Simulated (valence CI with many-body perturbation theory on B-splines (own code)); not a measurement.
Ladder of approximations for Rn⁴⁷⁺

Calculated by configuration interaction combined with many-body perturbation theory (CI+MBPT): three valence electrons over a frozen Dirac-Fock core [Kr], radial functions for each j: 9 s, 9 p, 10 d, 8 f, 5 g, 3 h, 1 i, with the one-electron correlation potential Σ1 (screened to all orders), the two-electron term Σ2, the three-electron term Σ3, Breit, model QED; selected single and double excitations, second order for the rest (own B-spline code, finite nucleus).

The last digits are not significant, and no measured levels were compared; by estimate large intervals hold to a few tenths of a per cent, small ones and those within an open d or f shell to about a per cent. Only levels of the ground parity were solved; by the run's estimate the other parity begins above the list, which can be wrong where configurations are misplaced.

Each rung adds one term. CI alone is the Dirac-Coulomb CI over the frozen core; QED comes last and gives the full result, which names the levels. Energies are above (4d3/2^3) J=3/2 on the same rung, in eV.

Levels are named by their leading jj configuration (3d3/2^4 stands for four electrons in 3d with j = 3/2), which in mixed levels can hold well under half, so a name can repeat and another be missing. Letters in brackets count levels of one name in rising energy.

| Level | CI alone | + Σ1 | + Σ2 | + Σ3 | + Breit | Full |
| --- | --- | --- | --- | --- | --- | --- |
| (4d3/2^2 4d5/2) J=5/2 [a] | 37.59 | 37.73 | 37.81 | 37.82 | 37.05 | 37.15 |
| (4d3/2^2 4d5/2) J=3/2 | 40.33 | 40.46 | 40.43 | 40.50 | 39.77 | 39.87 |
| (4d3/2^2 4d5/2) J=7/2 | 43.18 | 43.32 | 43.12 | 43.10 | 42.17 | 42.28 |
| (4d3/2^2 4d5/2) J=9/2 | 43.35 | 43.50 | 43.19 | 43.19 | 42.19 | 42.29 |
| (4d3/2^2 4d5/2) J=1/2 | 43.08 | 43.22 | 43.12 | 43.19 | 42.43 | 42.53 |
| (4d3/2^2 4d5/2) J=5/2 [b] | 54.48 | 54.63 | 54.35 | 54.30 | 53.53 | 53.63 |
| (4d3/2 4d5/2^2) J=7/2 [a] | 79.57 | 79.84 | 79.96 | 79.97 | 78.39 | 78.60 |
| (4d3/2 4d5/2^2) J=9/2 | 82.35 | 82.63 | 82.58 | 82.60 | 80.89 | 81.10 |
| (4d3/2 4d5/2^2) J=3/2 [a] | 83.94 | 84.21 | 84.37 | 84.35 | 82.89 | 83.10 |
| (4d3/2 4d5/2^2) J=1/2 | 85.46 | 85.73 | 85.80 | 85.86 | 84.36 | 84.57 |
| (4d3/2 4d5/2^2) J=5/2 [a] | 86.13 | 86.40 | 86.27 | 86.21 | 84.72 | 84.92 |
| (4d3/2 4d5/2^2) J=11/2 | 87.42 | 87.70 | 87.34 | 87.34 | 85.50 | 85.71 |
| (4d3/2 4d5/2^2) J=5/2 [b] | 90.87 | 91.15 | 90.94 | 90.87 | 89.30 | 89.51 |
| (4d3/2 4d5/2^2) J=7/2 [b] | 91.24 | 91.52 | 91.17 | 91.13 | 89.49 | 89.70 |
| (4d3/2 4d5/2^2) J=3/2 [b] | 100.24 | 100.52 | 100.58 | 100.48 | 99.04 | 99.25 |
| (4d5/2^3) J=9/2 | 124.01 | 124.42 | 124.56 | 124.54 | 122.14 | 122.45 |
| (4d5/2^3) J=3/2 | 130.08 | 130.49 | 130.58 | 130.54 | 128.32 | 128.63 |
| (4d5/2^3) J=5/2 | 134.81 | 135.22 | 135.56 | 135.45 | 133.25 | 133.56 |

Task: How does the ionisation energy move along the ladder, and which term matters most?

Result: CI alone 2533.2, + Σ1 2536.2, + Σ2 2538.0, + Σ3 2538.0, + Breit 2536.0, + QED 2536.1 eV. The largest step is Σ1, 3.0 eV. NIST lists 2535 ± 4 eV (theoretical).

Cost: the calculation behind this took 66 s on one thread of Arm Neoverse V1. The host was shared with other jobs.
